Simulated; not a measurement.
The structure below was handed to an optimiser as a first guess. GeF3(OH), start shape: square planar, trans F/F, F/O.

```xyz
6

Ge    -0.4103     0.0000    -0.1465
O      1.5467     0.0000    -0.1465
H      1.9567     0.0000     0.7326
F     -0.4103     1.8623    -0.1465
F     -2.2726     0.0000    -0.1465
F     -0.4103    -1.8623    -0.1465
```
Charge 0, spin multiplicity 1.

Does this structure survive relaxation with B3LYP (VWN5)/def2-TZVP, restricted, and what comes out?

After 14 energy evaluations the energy has fallen by 300.3 kJ/mol and the intended bonds are there, in a shape that is tetrahedral. The end point (Cs): first-order saddle, 79i cm⁻¹. The lowest imaginary mode moves mainly H3. The symmetry of the start probably held the run here.
Pushed off the saddle, the structure relaxes by a further 0.42 kJ/mol and now the bonds are those of the previous point, in a shape that is tetrahedral (now against before: another conformation, F–Ge–O–H torsions 60/180° against 0/121°). The end point (Cs): minimum.

Final geometry:
```xyz
6

Ge    -0.2930    -0.0502    -0.2002
O      1.3088    -0.2296     0.4536
H      1.5625     0.4683     1.0699
F     -0.4922     1.4088    -1.0782
F     -1.5076    -0.0519     1.0099
F     -0.5785    -1.3592    -1.2550
```

Bonds are judged by distance (1.2 times the sum of covalent radii, 1.32 for bridging hydrogen, 1.5 where pieces are held stiffly; atoms across a flat four-ring of two O, N, S or halogen bridges, and doubly bridged s-block atoms, are not joined).
